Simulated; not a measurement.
# Molecular dynamics of H7N3Si

Input file:

```yaml
crystal:
  periodic: [false, false, false]
  atoms:
    - { symbol: Si, position_ang: [-0.261623, 0.069049, 0.373176] }
    - { symbol: H, position_ang: [0.896363, -0.009568, 1.520453] }
    - { symbol: "N", position_ang: [1.687958, -0.044061, 0.359634] }
    - { symbol: H, position_ang: [2.180354, -0.901615, 0.09146] }
    - { symbol: H, position_ang: [2.258822, 0.7857, 0.173944] }
    - { symbol: "N", position_ang: [-0.60608, 1.42115, -0.692458] }
    - { symbol: H, position_ang: [-1.417716, 1.311116, -1.297936] }
    - { symbol: H, position_ang: [-0.618201, 2.353401, -0.286478] }
    - { symbol: "N", position_ang: [-0.851837, -1.32195, -0.480649] }
    - { symbol: H, position_ang: [-1.07254, -2.182149, 0.007204] }
    - { symbol: H, position_ang: [-0.660801, -1.481073, -1.468048] }
basis:
  gaussian: { orbitals: def2-SVP }
hamiltonian:
  xc: b3lyp
md:
  timestep: 0.5
  n_steps: 200
  ensemble: nve
  temperature: 300.0
  initial_velocities: maxwell_boltzmann
  seed: 2187
```

Launched with:

```bash
$ dft run input.yaml --threads 2 --pin off --max-ram 3072MiB --backend cpu --events-out ev --progress --plain --runs-dir out
```

It starts at the highest image of a converged band. Of that band: The profile has 2 maxima (images 4, 7) with wells between them (image 6): this band takes more than one step, which may be the mechanism or a detour left from its start path. Neighbouring images differ by up to 2.2 eV, so the band resolves the path poorly. A vibrational analysis at the climbing image gives 3 clearly imaginary modes (1500i, 142i, 74i cm⁻¹): a point of higher order. A lower path may pass nearby, or the ends, which weren't checked, may share the extra mode.

Output, in part (one step line in 7, the closing report, with atoms numbered from 0):

```
md step     0: t =     0.00 fs  T =   300.0 K  F+E_penalty+E_count = -12455.45238169 eV  E_kin = 0.349002 eV  conserved = -12455.10337969 eV  (27 SCF iters)
md step     7: t =     3.50 fs  T =   207.1 K  F+E_penalty+E_count = -12455.34336239 eV  E_kin = 0.240967 eV  conserved = -12455.10239538 eV  (26 SCF iters)
md step    14: t =     7.00 fs  T =   136.4 K  F+E_penalty+E_count = -12455.26016606 eV  E_kin = 0.158672 eV  conserved = -12455.10149374 eV  (26 SCF iters)
md step    21: t =    10.50 fs  T =   217.0 K  F+E_penalty+E_count = -12455.35483538 eV  E_kin = 0.252502 eV  conserved = -12455.10233312 eV  (26 SCF iters)
md step    28: t =    14.00 fs  T =   381.2 K  F+E_penalty+E_count = -12455.54561698 eV  E_kin = 0.443504 eV  conserved = -12455.10211260 eV  (27 SCF iters)
md step    35: t =    17.50 fs  T =  1073.9 K  F+E_penalty+E_count = -12456.35087834 eV  E_kin = 1.249270 eV  conserved = -12455.10160859 eV  (26 SCF iters)
md step    42: t =    21.00 fs  T =  2195.9 K  F+E_penalty+E_count = -12457.65953787 eV  E_kin = 2.554605 eV  conserved = -12455.10493278 eV  (26 SCF iters)
md step    49: t =    24.50 fs  T =  2229.7 K  F+E_penalty+E_count = -12457.69823368 eV  E_kin = 2.593949 eV  conserved = -12455.10428448 eV  (25 SCF iters)
md step    56: t =    28.00 fs  T =  1573.1 K  F+E_penalty+E_count = -12456.93357245 eV  E_kin = 1.830058 eV  conserved = -12455.10351437 eV  (25 SCF iters)
md step    63: t =    31.50 fs  T =  1011.6 K  F+E_penalty+E_count = -12456.27979915 eV  E_kin = 1.176863 eV  conserved = -12455.10293643 eV  (27 SCF iters)
md step    70: t =    35.00 fs  T =   693.5 K  F+E_penalty+E_count = -12455.90887402 eV  E_kin = 0.806823 eV  conserved = -12455.10205117 eV  (25 SCF iters)
md step    77: t =    38.50 fs  T =   741.8 K  F+E_penalty+E_count = -12455.96548636 eV  E_kin = 0.862944 eV  conserved = -12455.10254255 eV  (25 SCF iters)
md step    84: t =    42.00 fs  T =  1864.1 K  F+E_penalty+E_count = -12457.27615504 eV  E_kin = 2.168593 eV  conserved = -12455.10756173 eV  (25 SCF iters)
md step    91: t =    45.50 fs  T =  2098.3 K  F+E_penalty+E_count = -12457.54577628 eV  E_kin = 2.441080 eV  conserved = -12455.10469661 eV  (25 SCF iters)
md step    98: t =    49.00 fs  T =  1347.8 K  F+E_penalty+E_count = -12456.66934718 eV  E_kin = 1.567978 eV  conserved = -12455.10136911 eV  (26 SCF iters)
md step   105: t =    52.50 fs  T =  1263.1 K  F+E_penalty+E_count = -12456.57157015 eV  E_kin = 1.469389 eV  conserved = -12455.10218084 eV  (25 SCF iters)
md step   112: t =    56.00 fs  T =  1761.7 K  F+E_penalty+E_count = -12457.15363492 eV  E_kin = 2.049402 eV  conserved = -12455.10423341 eV  (25 SCF iters)
md step   119: t =    59.50 fs  T =  1454.9 K  F+E_penalty+E_count = -12456.80305834 eV  E_kin = 1.692537 eV  conserved = -12455.11052136 eV  (25 SCF iters)
md step   126: t =    63.00 fs  T =  1330.4 K  F+E_penalty+E_count = -12456.65830839 eV  E_kin = 1.547691 eV  conserved = -12455.11061766 eV  (25 SCF iters)
md step   133: t =    66.50 fs  T =  1354.2 K  F+E_penalty+E_count = -12456.67871127 eV  E_kin = 1.575358 eV  conserved = -12455.10335349 eV  (25 SCF iters)
md step   140: t =    70.00 fs  T =   886.5 K  F+E_penalty+E_count = -12456.13350507 eV  E_kin = 1.031322 eV  conserved = -12455.10218264 eV  (25 SCF iters)
md step   147: t =    73.50 fs  T =  1183.2 K  F+E_penalty+E_count = -12456.47843987 eV  E_kin = 1.376429 eV  conserved = -12455.10201102 eV  (25 SCF iters)
md step   154: t =    77.00 fs  T =  2115.9 K  F+E_penalty+E_count = -12457.56686531 eV  E_kin = 2.461459 eV  conserved = -12455.10540637 eV  (23 SCF iters)
md step   161: t =    80.50 fs  T =  1440.2 K  F+E_penalty+E_count = -12456.77829522 eV  E_kin = 1.675484 eV  conserved = -12455.10281167 eV  (25 SCF iters)
md step   168: t =    84.00 fs  T =  1325.7 K  F+E_penalty+E_count = -12456.64980171 eV  E_kin = 1.542277 eV  conserved = -12455.10752512 eV  (26 SCF iters)
md step   175: t =    87.50 fs  T =  1091.1 K  F+E_penalty+E_count = -12456.37209614 eV  E_kin = 1.269291 eV  conserved = -12455.10280512 eV  (25 SCF iters)
md step   182: t =    91.00 fs  T =   863.7 K  F+E_penalty+E_count = -12456.10684663 eV  E_kin = 1.004810 eV  conserved = -12455.10203615 eV  (25 SCF iters)
md step   189: t =    94.50 fs  T =  1354.7 K  F+E_penalty+E_count = -12456.67793975 eV  E_kin = 1.575960 eV  conserved = -12455.10198015 eV  (26 SCF iters)
md step   196: t =    98.00 fs  T =  2225.0 K  F+E_penalty+E_count = -12457.69971797 eV  E_kin = 2.588407 eV  conserved = -12455.11131074 eV  (24 SCF iters)
md step   200: t =   100.00 fs  T =  1714.8 K  F+E_penalty+E_count = -12457.09196194 eV  E_kin = 1.994855 eV  conserved = -12455.09710674 eV  (26 SCF iters)
Total energy: -12457.09222753 eV, -457.7896956413 hartree
Atom 0 at    -0.240589    -0.002417     0.314040 Å, force     5.857375     0.812687    -7.869541 eV/Å
Atom 1 at    -0.939220     0.233187     1.332585 Å, force    -3.485821     0.300775     6.109268 eV/Å
Atom 2 at     1.575228     0.062667     0.260064 Å, force    -1.443891     0.019677     0.550442 eV/Å
Atom 3 at     2.224484    -0.576366     0.731531 Å, force    -0.407487     0.232583    -0.435214 eV/Å
Atom 4 at     1.946032     0.491602    -0.593545 Å, force    -0.026818    -0.175841     0.455709 eV/Å
Atom 5 at    -0.519902     1.609346    -0.593088 Å, force     1.078430    -1.817295     0.422120 eV/Å
Atom 6 at    -1.484408     1.875647    -0.625768 Å, force    -0.735038     0.369017    -0.069780 eV/Å
Atom 7 at     0.053296     2.417258    -0.311179 Å, force    -0.271979    -0.552594    -0.017331 eV/Å
Atom 8 at    -0.740593    -1.523273    -0.402526 Å, force    -0.135812     0.203711    -0.190832 eV/Å
Atom 9 at    -1.575200    -1.885620     0.083002 Å, force     0.391015    -0.360277    -0.935222 eV/Å
Atom 10 at    -0.421616    -1.989384    -1.311178 Å, force    -0.819976     0.967558     1.980382 eV/Å
Dipole moment:    -0.102418    -0.244975     0.070660 e Å
```

The run went to its last step. The conserved energy stayed within 0.84 meV per atom of its start (net change 0.57 meV per atom), so the integration is sound. The kinetic energy rose, since the run started high on the potential surface and went downhill. A run of 0.1 ps of so small a system gives no equilibrium averages. The orbitals stay closed-shell, which can raise the energy where a bond breaks towards radicals; this wasn't checked here.

Between its relaxed ends the band would form H2–N3 and break Si1–H2, Si1–N3. These pairs go: H2–N3 1.41 → 2.74 Å, Si1–H2 1.63 → 1.26 Å, Si1–N3 1.95 → 1.82 Å. In the last frame they stand as before the step (other bonds may differ from the relaxed reactants and products). These pairs come and go: their bonding changes 8 times, last at 96 of 100 fs, so the outcome isn't settled. It ends as one piece, H7N3Si. Pairs count as bonded within 1.25 times the sum of covalent radii (0.12 Å more for H–H).

Last frame:

```xyz
11
Properties=species:S:1:pos:R:3
Si -0.241 -0.002 0.314
H -0.939 0.233 1.333
N 1.575 0.063 0.260
H 2.224 -0.576 0.732
H 1.946 0.492 -0.594
N -0.520 1.609 -0.593
H -1.484 1.876 -0.626
H 0.053 2.417 -0.311
N -0.741 -1.523 -0.403
H -1.575 -1.886 0.083
H -0.422 -1.989 -1.311
```

Time of the run: 6.2 min on 2 threads of Arm Neoverse V1, on a shared host, peak memory 0.19 GiB.
